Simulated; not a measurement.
Consider the ligand exchange at a B–C bond: `CBCOC` + `BNC` → `BN(C)BC` + `COC`.

Program: an electronic-structure code. Geometries: PBE0-D4/def2-TZVP. ΔE: electronic, gas phase. CCSD(T)/CBS adds triple-zeta CCSD(T) − MP2 to the extrapolated MP2 energy (def2 sets, frozen cores). One conformer a species, not always the lowest.

```tsv
species	MP2/def2-QZVPP energy (Eh)
`CBCOC`	-219.38612
`BNC`	-121.10536
`BN(C)BC`	-185.74898
`COC`	-154.77820
```

(1) Work out ΔE.

Largest T1 diagnostic among the species: 0.012.

Results:

(1) ΔE = (-185.74898) + (-154.77820) − (-219.38612) − (-121.10536) = -0.03570 Eh = -93.7 kJ/mol. CCSD(T)/CBS gives -89.4 kJ/mol.

From PBE to PBE0 (25 % exact exchange), in def2-TZVPP and without D4, ΔE moves by −4.3 kJ/mol. The D4 term adds −3.8 kJ/mol with B3LYP and −1.9 kJ/mol with PBE0; it sums over pairs of atoms, weighted by their polarisabilities, and B3LYP, whose exchange is more repulsive, gets the larger term.

B3LYP here is the variant with VWN-RPA as its local correlation; programs differ in this.

Wall-clock times of runs on species here (9 to 14 atoms): PBE0-D4/def2-TZVPP single point (4 runs), 0.85 to 3.1 s each; CCSD(T)/def2-TZVPP single point (4 runs), 10 s to 3.3 min each. They ran on 4 threads of Arm Neoverse V1 or Arm Neoverse V2. The hosts were shared, and the program was a development build.
